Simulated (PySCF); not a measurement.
Species: C4HBCl2.
Numbering: `[CH:1]#[C:2][C:3]#[C:4][B:5]([Cl:6])[Cl:7]` (hydrogens: H8 on C1)

The closed-shell ground state was solved at several levels (PySCF, density fitting, gas phase, non-relativistic). Isolated species at its PBE0-D3(BJ)/def2-SVP geometry, gas phase.

| level | basis functions | HOMO (eV) | LUMO (eV) | gap (eV) | dipole (D) |
| --- | --- | --- | --- | --- | --- |
| B3LYP/6-31G* | 108 | -7.38 | -2.72 | 4.66 | 2.64 |
| KT3/pcSseg-2 | 280 | -6.83 | -3.58 | 3.25 | 2.29 |
| PBE0/def2-TZVP | 235 | -7.89 | -2.82 | 5.07 | 2.22 |
| PBE0/cc-pVDZ | 111 | -7.79 | -2.69 | 5.10 | 2.31 |
| PBE0/6-31G | 73 | -7.86 | -2.75 | 5.11 | 3.08 |
| B3LYP/def2-TZVP | 235 | -7.65 | -2.95 | 4.70 | 2.19 |
| B3LYP/pcSseg-2 | 280 | -7.69 | -3.00 | 4.69 | 2.29 |
| OPBE/pcSseg-2 | 280 | -6.83 | -3.57 | 3.26 | 2.25 |
| PBE0/6-311+G(2d,p) | 211 | -7.92 | -2.87 | 5.05 | 2.25 |

(1) Estimate the row for PBE0/cc-pVTZ, a basis of 232 functions; the other rows only guide the guess.

(2) How much does the basis alone move the frontier levels among the 5 PBE0 rows (the withheld one included)?

(3) How far do the dipole and the HOMO energy spread over the levels?

## Answers

(1) HOMO -7.88 eV, LUMO -2.80 eV, gap 5.08 eV, dipole 2.25 D.

(2) The HOMO by 0.13 eV and the LUMO by 0.18 eV. By rising basis size (HOMO, LUMO in eV): 6-31G -7.86, -2.75; cc-pVDZ -7.79, -2.69; 6-311+G(2d,p) -7.92, -2.87; cc-pVTZ -7.88, -2.80; def2-TZVP -7.89, -2.82.

(3) The dipole runs from 2.19 to 3.08 D (mean 2.38 D) and the HOMO from -7.92 to -6.83 eV.

Cost: 10 timed runs behind this (inputs of 8 atoms) took 6.2 to 54 s of wall time each (median 29 s), on one thread of Arm Neoverse V1. Among them: PBE0/6-31G NMR shielding, 6.2 s; B3LYP/6-31G* indirect spin-spin coupling, 16 s; PBE0/cc-pVTZ NMR shielding, 29 s; PBE0/def2-TZVP NMR shielding, 29 s; KT3/pcSseg-2 NMR shielding, 44 s; B3LYP/def2-TZVP indirect spin-spin coupling, 54 s. This isn't a like-for-like benchmark. The hosts were shared, so the times are rough.
